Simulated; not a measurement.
Two members of one family (Series SnMe3X), computed with an electronic-structure code in the gas phase; def2 core potentials for Sn, no spin–orbit coupling. The two geometries come from different levels. Binding counts from free atoms in the multiplicity of their measured ground term, without zero-point energy. A dash marks a value that wasn't run or was left out as unsound. The structures are stationary points that may keep the symmetry of their start.

First: Sn(SH)Me3 (singlet, charge 0, PBE-D4/def2-SVP geometry).

| atom | x (Å) | y (Å) | z (Å) |
| --- | --- | --- | --- |
| Sn1 | 0.0513 | 0.2286 | 0.1010 |
| S2 | 1.0992 | 2.3233 | 0.8720 |
| H3 | 2.3112 | 2.0072 | 0.3351 |
| C4 | 0.0652 | 0.1881 | -2.0718 |
| H5 | -0.5046 | -0.6911 | -2.4339 |
| H6 | 1.1049 | 0.1232 | -2.4455 |
| H7 | -0.4003 | 1.1131 | -2.4592 |
| C8 | -1.9671 | 0.3311 | 0.8854 |
| H9 | -2.5084 | -0.6067 | 0.6496 |
| H10 | -2.5061 | 1.1830 | 0.4303 |
| H11 | -1.9376 | 0.4645 | 1.9835 |
| C12 | 1.1553 | -1.4489 | 0.9302 |
| H13 | 1.2183 | -1.3415 | 2.0298 |
| H14 | 2.1798 | -1.4763 | 0.5106 |
| H15 | 0.6390 | -2.3976 | 0.6829 |

```json
{"level": "PBE-D4/def2-SVP", "HOMO (eV)": "-5.35", "LUMO (eV)": "-0.55", "gap (eV)": "4.80", "vertical IE (eV)": "–", "vertical triplet (eV)": "–", "binding per atom (eV)": "3.64"}
{"level": "PBE-D4/def2-TZVP", "HOMO (eV)": "-5.59", "LUMO (eV)": "-0.90", "gap (eV)": "4.69", "vertical IE (eV)": "8.48", "vertical triplet (eV)": "4.76", "binding per atom (eV)": "3.64"}
{"level": "r2SCAN-D4/def2-TZVP", "HOMO (eV)": "-5.86", "LUMO (eV)": "-0.58", "gap (eV)": "5.28", "vertical IE (eV)": "–", "vertical triplet (eV)": "4.98", "binding per atom (eV)": "3.60"}
{"level": "PBE0-D4/def2-SVP", "HOMO (eV)": "-6.62", "LUMO (eV)": "0.37", "gap (eV)": "6.99", "vertical IE (eV)": "–", "vertical triplet (eV)": "–", "binding per atom (eV)": "3.61"}
{"level": "PBE0-D4/def2-TZVP", "HOMO (eV)": "-6.80", "LUMO (eV)": "0.01", "gap (eV)": "6.80", "vertical IE (eV)": "8.74", "vertical triplet (eV)": "5.09", "binding per atom (eV)": "3.60"}
```

Second: Sn(NH2)Me3 (singlet, charge 0, PBE0-D4/def2-SVP geometry).

```xyz
16

Sn    0.061   -0.016   -0.111
N     1.163   -0.133   -1.844
H     2.122   -0.442   -1.692
H     1.219    0.752   -2.345
C    -1.890    0.638   -0.726
H    -2.606    0.549    0.104
H    -2.239    0.014   -1.562
H    -1.866    1.687   -1.055
C     0.897    1.343    1.346
H     0.273    1.357    2.252
H     0.942    2.364    0.938
H     1.913    1.031    1.626
C     0.011   -2.018    0.666
H     1.023   -2.360    0.931
H    -0.401   -2.698   -0.094
H    -0.621   -2.068    1.565
```

Question: What does the change do? Estimate second minus first.

Answer: 
```
              level  Δ HOMO (eV)  Δ LUMO (eV)  Δ gap (eV)  Δ vertical IE (eV)  Δ vertical triplet (eV)  Δ binding per atom (eV)
    PBE-D4/def2-SVP         0.34         0.55        0.21                   –                        –                     0.03
   PBE-D4/def2-TZVP         0.24         0.41        0.17               -0.07                     0.18                     0.04
r2SCAN-D4/def2-TZVP         0.23         0.61        0.38                   –                     0.08                     0.03
   PBE0-D4/def2-SVP         0.15         0.51        0.37                   –                        –                     0.03
  PBE0-D4/def2-TZVP         0.08         0.34        0.26               -0.09                     0.09                     0.03
```

Wall-clock times: PBE-D4/def2-SVP single point (2 runs, 15 to 16 atoms), 1.1 to 2 s each on 2 to 4 threads; PBE0-D4/def2-SVP single point (2 runs, 15 to 16 atoms), 1.5 to 3.2 s each on 2 to 4 threads; PBE-D4/def2-TZVP single point (6 runs, 15 to 16 atoms), 2.1 to 10 s each on 2 to 4 threads; PBE0-D4/def2-TZVP single point (6 runs, 15 to 16 atoms), 4.9 to 24 s each on 2 to 4 threads; r2SCAN-D4/def2-TZVP single point (4 runs, 15 to 16 atoms), 4.4 to 21 s each on 2 to 4 threads; PBE0-D4/def2-SVP relaxation (16 atoms), 11 s on 4 threads; PBE-D4/def2-SVP relaxation (15 atoms), 11 s on 2 threads. They ran on AMD EPYC 7R13 or Arm Neoverse V2. Launch command of the longest: `dft run in.yaml --threads 2 --pin off --events-out ev --progress --plain --max-ram 32768MiB --backend cpu`. The times give a sense of scale, and aren't a controlled comparison. The hosts were shared with other jobs. The program was a development build.
